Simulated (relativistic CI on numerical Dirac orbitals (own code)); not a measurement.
## Line list: Electric-dipole lines, Bk76+

These numbers are calculated, not measured: Dirac-Coulomb-Breit CI, KLI orbitals optimised for each configuration, QED by a radiative potential, unscaled Slater integrals (own radial code, finite nucleus).

CI space (outside the closed core [Ne]): 3s2 3p6 3d3, 3s2 3p5 3d4, 3s 3p6 3d4, 3s2 3p6 3d2 4s, 3s2 3p6 3d2 4p, 3s2 3p6 3d2 4d, 3s2 3p5 3d3 4s, 3s2 3p6 3d2 4f, 3s2 3p5 3d3 4p, 3s2 3p6 3d 4s 4p, 3s 3p6 3d3 4s, 3p6 3d5, 3p5 3d6, 3p5 3d5 4s, 3s2 3p6 3d 4s2, 3s2 3p6 4s2 4p, 3s2 3p6 4s2 4d, 3p6 3d4 4s, 3p5 3d4 4s2. Double excitations out of closed p, d and f shells are left out; levels of such configurations are missing from the list, as are those of other unlisted configurations, and high levels can miss mixing partners. These lack a partner that the ground configuration has and come out too high: 3s2 3p5 3d3 4p.

```tsv
λ vac (Å)	Lower	Upper	A (s⁻¹)	gf	Branching (%)
6.9189	3s2 3p6 3d3 2G_7/2 [5]	3s2 3p5 3d4 2D°_5/2 [145]	2.68e+13	1.15e+00	40.2
6.9501	3s2 3p6 3d3 2H_9/2 [4]	3s2 3p5 3d4 2F°_7/2 [144]	4.21e+13	2.44e+00	64.6
6.9930	3s2 3p6 3d3 2H_11/2 [12]	3s2 3p5 3d4 2G°_9/2 [166]	3.58e+13	2.63e+00	96.7
7.0216	3s2 3p6 3d3 2F_7/2 [15]	3s2 3p5 3d4 2F°_7/2 [168]	3.20e+13	1.89e+00	66.3
7.0413	3s2 3p6 3d3 2D_3/2 [1]	3s2 3p5 3d4 4D°_1/2 [137]	5.69e+13	8.45e-01	99.9
7.0416	3s2 3p6 3d3 2H_11/2 [12]	3s2 3p5 3d4 2H°_11/2 [162]	4.02e+13	3.59e+00	76.1
7.0732	3s2 3p6 3d3 2D_5/2 [7]	3s2 3p5 3d4 2D°_5/2 [145]	2.96e+13	1.33e+00	44.5
7.1433	3s2 3p6 3d3 2G_7/2 [5]	3s2 3p5 3d4 2G°_7/2 [142]	1.58e+13	9.65e-01	58.0
7.1582	3s2 3p6 3d3 2H_9/2 [4]	3s2 3p5 3d4 2H°_9/2 [140]	2.22e+13	1.70e+00	83.1
7.4411	3s2 3p5 3d4 2H°_11/2 [23]	3s 3p6 3d4 2G_9/2 [172]	3.45e+13	2.87e+00	60.0
16.556	3s2 3p6 3d3 2H_11/2 [12]	3s2 3p5 3d4 2G°_9/2 [121]	5.08e+12	2.09e+00	94.6
16.558	3s2 3p6 3d3 4F_5/2 [2]	3s2 3p5 3d4 2D°_5/2 [72]	2.99e+12	7.37e-01	75.1
16.639	3s2 3p6 3d3 2D_3/2 [1]	3s2 3p5 3d4 2D°_3/2 [32]	5.13e+12	8.51e-01	99.3
16.702	3s2 3p6 3d3 2G_7/2 [5]	3s2 3p5 3d4 2F°_5/2 [77]	4.10e+12	1.03e+00	87.4
16.718	3s2 3p6 3d3 2H_9/2 [4]	3s2 3p5 3d4 2H°_9/2 [76]	4.85e+12	2.03e+00	86.6
16.755	3s2 3p6 3d3 2D_5/2 [7]	3s2 3p5 3d4 2D°_5/2 [83]	4.97e+12	1.25e+00	89.3
16.778	3s2 3p6 3d3 2G_7/2 [5]	3s2 3p5 3d4 2G°_7/2 [75]	4.07e+12	1.37e+00	75.1
16.852	3s2 3p6 3d3 2D_3/2 [1]	3s2 3p5 3d4 2F°_5/2 [31]	4.57e+12	1.17e+00	99.1
16.987	3s2 3p6 3d3 4F_9/2 [10]	3s2 3p5 3d4 2H°_9/2 [109]	3.83e+12	1.66e+00	88.9
17.088	3s2 3p6 3d3 2H_11/2 [12]	3s2 3p5 3d4 2H°_11/2 [112]	3.82e+12	2.01e+00	92.3
```

Terms are leading LS components. Brackets give the number of a level in order of energy, since labels repeat. The list gives strong lines, with weight on those to low levels, without lines whose two gauges differ by over a factor of 2.5, among the lowest 200 of 2277 levels, so that lines to higher ones, which can be the strongest, are missing. Levels whose partners in the same complex of configurations lie outside the list can be far off, and so can their lines. Rates are taken at the computed energies, electric ones in the length gauge.

At this charge energies of transitions that change n are usually good to better than 1 %, and those within a shell (Δn = 0) to a few per cent.

LS names give the leading component of a level, which can be under half, so a name can repeat, a term be missing and a line seem to break the LS rules.

Cost: the run behind this needed 2 s on one thread of Arm Neoverse N1. The host was shared, so the time is rough.
